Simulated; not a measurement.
Results of a calculation; reference values are marked as such.
Species: F IV. Configuration: [He] 2s2 2p2 (the NIST ground configuration).

Level of theory: scalar-relativistic Kohn-Sham, LDA (Slater exchange, Perdew-Zunger correlation), spin-polarised, spherical densities, finite nucleus; open shells are filled with parallel spins first; Fermi nuclear charge, rms radius 2.8976 fm (a radial shooting solver on a logarithmic mesh with Libxc functionals).

Energy parts (eV):
part                     energy
total                 -2582.986
kinetic                2579.675
electron-nucleus      -5797.059
Hartree                 849.217
exchange-correlation   -214.819

Orbitals (lengths in bohr, moments of r in powers of bohr; <r^-3> diverges for s and p1/2):
orbital,occ.,eigenvalue (eV),<r>,<r^4>,<r^-3>
1s up,1,-737.4380,0.1772,0.004676,-
1s down,1,-734.8941,0.1766,0.004604,-
2s up,1,-92.7590,0.8738,1.446,-
2s down,1,-87.5699,0.8917,1.590,-
2p up,2,-75.0296,0.8179,1.411,12.30
2p down,0,-69.3697,0.8447,1.645,11.69

The highest occupied level is 2p up at -75.030 eV. The electron density at the nucleus is 467.5 e/bohr^3 (large components only). The density falls to 0.001 e/bohr^3 at r = 2.25 bohr. The spin density at the nucleus is -0.158 e/bohr^3 (1s -1.010, 2s 0.852). Spin moment in Bohr magnetons: 2. For comparison, the ionisation energy in NIST's Atomic Spectra Database is 87.18 eV (semi-empirical). In exact Kohn-Sham theory the highest level is minus the ionisation energy, but local and semilocal functionals leave it too shallow, through self-interaction and a potential that decays too fast; potentials with the right tail come closer.

Run time: the run behind this took 0.05 s of wall time on one thread (processor not recorded).
